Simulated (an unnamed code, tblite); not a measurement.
Cost and result up the ladder for Ge(NCO)H3 (CH₃GeNO) (7 atoms). Total charge 0; singlet. Geometry: r2SCAN-D4/def2-SVP.

```xyz
7

Ge   -0.6991   -0.8164   -0.1012
N     0.6734    0.3686    0.0518
C     1.2614    1.4095    0.1755
O     1.8824    2.4006    0.2944
H    -1.6184   -0.6398    1.1120
H    -0.0629   -2.2060   -0.1226
H    -1.4369   -0.5166   -1.4101
```

The unnamed code on 4 threads of INTEL XEON PLATINUM 8581C on a shared host; xTB runs through tblite. Times are rough, summed over both states, and most runs start from the orbitals of an earlier one. PBE0-D4/def2-TZVP serves as the yardstick here, not as an exact answer. The other state is a triplet.

The xTB rows come from tblite.

xTB has no spin-polarisation term.

```tsv
level	functions	vertical triplet (eV)	difference from PBE0-D4/def2-TZVP (eV)
PBE0-D4/def2-TZVP	159	6.46	0.00
GFN1-xTB	27	6.11	-0.35
PBE-D4/def2-TZVP (with forces)	159	6.20	-0.26
GFN2-xTB	24	6.42	-0.04
r2SCAN-D4/def2-TZVP	159	6.32	-0.14
```

Estimate how long each takes.

PBE-D4/def2-TZVP (with forces) 3.3 s; PBE0-D4/def2-TZVP 5.5 s; r2SCAN-D4/def2-TZVP 7 s. On shared hardware such times vary by a factor of up to 3.

Time and hardware: The machines were shared, and the unnamed code was a development build.
